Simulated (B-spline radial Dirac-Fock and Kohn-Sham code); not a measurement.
**X-ray lines that fill the K vacancy in Pu**

System: the Pu atom, configuration [Rn] 5f5 7s2 7p1 (not the ground configuration).

Calculated with a radial B-spline solver, using independent-particle radiative and Coulomb Auger rates from relativistic LDA hole-state orbitals, with Dirac-Fock energies.

```csv
line,multipole,energy (eV),width (meV),share (%)
K-L1,M1,98667.6,134,0.135
K-L2,E1,99514.4,29700,30.0
K-L3,E1,103724.8,47100,47.6
K-M1,M1,115839.8,43.0,0.0434
K-M2,E1,116223.0,5380,5.43
K-M3,E1,117206.9,10700,10.8
K-M4,E2,117806.7,200,0.202
K-M5,E2,118001.4,226,0.228
K-N2,E1,120388.5,1350,1.37
K-N3,E1,120650.1,2790,2.82
K-N4,E2,120927.6,59.8,0.0604
K-N5,E2,120975.4,67.7,0.0684
K-O2,E1,121494.4,334,0.337
K-O3,E1,121557.0,686,0.692
K-O5,E2,121673.2,14.4,0.0146
K-P2,E1,121752.3,60.5,0.0610
K-P3,E1,121763.2,115,0.116
```

The listed lines hold 100.0 % of the radiative rate. The radiative width is 99.0 eV in the length form and 101 eV in the velocity form; the two differ because the transition energies are not eigenvalue differences of the potential that gave the orbitals. Kα2/Kα1 is 0.630 and Kβ/Kα is 0.287.
